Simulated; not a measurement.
Born–Oppenheimer molecular dynamics of ClH3Sn (5 atoms, charge 0, multiplicity 1). It starts at the highest image of a converged band, a first-order saddle point between two minima.

The calculation used an electronic-structure code, RKS PBE/def2-TZVP.

```
ensemble                      : NVE (velocity Verlet)
time step                     : 0.5 fs
steps asked                   : 200
starting velocities drawn for : 100 K
seed                          : 2634
```

Frames 1 fs apart, positions in Å, forces in eV/Å.

Velocities at 15 fs (Å/ps):

```
Sn 0.01 -0.06 -0.01
Cl -0.02 0.02 0.40
H -1.46 -0.26 -11.68
H -1.97 3.53 1.19
H 2.70 3.46 -1.79
```

```xyz
5
Properties=species:S:1:pos:R:3:forces:R:3 time_fs=15 energy_less_start_eV=0.029 T=25
Sn 0.253 -0.001 -0.467 0.24 -0.56 0.49
Cl 1.317 -0.001 2.023 -0.11 0.04 -0.16
H 1.848 0.091 0.324 0.16 -0.11 -0.15
H -0.706 1.380 -0.270 -0.42 0.44 -0.04
H -0.799 -1.392 -0.281 0.14 0.19 -0.14
5
Properties=species:S:1:pos:R:3:forces:R:3 time_fs=16 energy_less_start_eV=0.022 T=43
Sn 0.253 -0.001 -0.467 0.19 -0.42 0.53
Cl 1.317 -0.001 2.023 -0.13 0.04 -0.16
H 1.848 0.091 0.311 0.18 -0.11 -0.17
H -0.710 1.385 -0.269 -0.36 0.35 -0.06
H -0.795 -1.387 -0.283 0.11 0.14 -0.14
5
Properties=species:S:1:pos:R:3:forces:R:3 time_fs=17 energy_less_start_eV=0.013 T=67
Sn 0.253 -0.001 -0.467 0.14 -0.23 0.59
Cl 1.317 -0.001 2.024 -0.15 0.03 -0.17
H 1.849 0.089 0.297 0.20 -0.10 -0.19
H -0.718 1.394 -0.268 -0.25 0.22 -0.09
H -0.791 -1.382 -0.287 0.06 0.08 -0.14
5
Properties=species:S:1:pos:R:3:forces:R:3 time_fs=18 energy_less_start_eV=0.004 T=89
Sn 0.253 -0.001 -0.467 0.09 0.01 0.66
Cl 1.317 -0.001 2.024 -0.17 0.02 -0.19
H 1.852 0.086 0.282 0.20 -0.09 -0.22
H -0.727 1.405 -0.269 -0.13 0.06 -0.12
H -0.786 -1.375 -0.292 0.01 0.00 -0.13
5
Properties=species:S:1:pos:R:3:forces:R:3 time_fs=19 energy_less_start_eV=-0.003 T=107
Sn 0.253 -0.001 -0.466 0.05 0.25 0.74
Cl 1.317 -0.001 2.024 -0.20 0.02 -0.20
H 1.857 0.082 0.264 0.19 -0.08 -0.26
H -0.738 1.417 -0.270 0.00 -0.09 -0.14
H -0.781 -1.369 -0.299 -0.04 -0.09 -0.13
5
Properties=species:S:1:pos:R:3:forces:R:3 time_fs=20 energy_less_start_eV=-0.008 T=121
Sn 0.253 -0.001 -0.466 0.04 0.47 0.82
Cl 1.316 -0.001 2.024 -0.22 0.01 -0.22
H 1.863 0.078 0.243 0.16 -0.07 -0.31
H -0.749 1.427 -0.273 0.11 -0.23 -0.17
H -0.776 -1.363 -0.306 -0.09 -0.17 -0.12
5
Properties=species:S:1:pos:R:3:forces:R:3 time_fs=21 energy_less_start_eV=-0.014 T=137
Sn 0.253 -0.001 -0.466 0.05 0.63 0.92
Cl 1.316 0.000 2.024 -0.26 0.00 -0.25
H 1.871 0.073 0.220 0.12 -0.06 -0.36
H -0.759 1.436 -0.278 0.21 -0.34 -0.19
H -0.773 -1.359 -0.315 -0.13 -0.23 -0.12
5
Properties=species:S:1:pos:R:3:forces:R:3 time_fs=22 energy_less_start_eV=-0.024 T=163
Sn 0.253 -0.001 -0.466 0.07 0.74 1.02
Cl 1.316 0.000 2.025 -0.29 0.00 -0.27
H 1.881 0.067 0.193 0.08 -0.05 -0.43
H -0.767 1.441 -0.284 0.28 -0.42 -0.20
H -0.770 -1.358 -0.325 -0.14 -0.27 -0.12
5
Properties=species:S:1:pos:R:3:forces:R:3 time_fs=23 energy_less_start_eV=-0.041 T=206
Sn 0.253 -0.001 -0.465 0.10 0.77 1.14
Cl 1.315 0.000 2.025 -0.34 -0.01 -0.30
H 1.891 0.061 0.162 0.04 -0.05 -0.50
H -0.772 1.442 -0.292 0.33 -0.45 -0.21
H -0.769 -1.359 -0.336 -0.13 -0.27 -0.13
5
Properties=species:S:1:pos:R:3:forces:R:3 time_fs=24 energy_less_start_eV=-0.067 T=273
Sn 0.253 -0.001 -0.465 0.14 0.73 1.26
Cl 1.315 0.000 2.024 -0.39 -0.01 -0.33
H 1.902 0.054 0.127 -0.01 -0.04 -0.57
H -0.774 1.439 -0.303 0.34 -0.43 -0.22
H -0.769 -1.362 -0.349 -0.09 -0.24 -0.14
5
Properties=species:S:1:pos:R:3:forces:R:3 time_fs=25 energy_less_start_eV=-0.103 T=365
Sn 0.253 -0.001 -0.464 0.20 0.62 1.39
Cl 1.314 0.000 2.024 -0.45 -0.02 -0.37
H 1.912 0.047 0.085 -0.05 -0.03 -0.65
H -0.773 1.432 -0.315 0.33 -0.38 -0.22
H -0.770 -1.368 -0.362 -0.03 -0.19 -0.15
5
Properties=species:S:1:pos:R:3:forces:R:3 time_fs=26 energy_less_start_eV=-0.148 T=483
Sn 0.253 -0.001 -0.463 0.27 0.44 1.53
Cl 1.313 0.000 2.024 -0.52 -0.02 -0.42
H 1.922 0.040 0.038 -0.08 -0.03 -0.74
H -0.769 1.421 -0.330 0.28 -0.28 -0.21
H -0.771 -1.375 -0.378 0.05 -0.12 -0.16
```

Of the whole run (100 fs, mean temperature of the second half 2345 K): The conserved energy stayed within 0.15 meV per atom of its start (net change 0.049 meV per atom), so the integration is sound. The kinetic energy rose, since the run started high on the potential surface and went downhill. A run of 0.1 ps of so small a system gives no equilibrium averages. The orbitals stay closed-shell, which can raise the energy where a bond breaks towards radicals; this wasn't checked here.

The run took 4.2 min on 2 threads of Arm Neoverse V1 (shared host), peak memory 0.16 GiB.
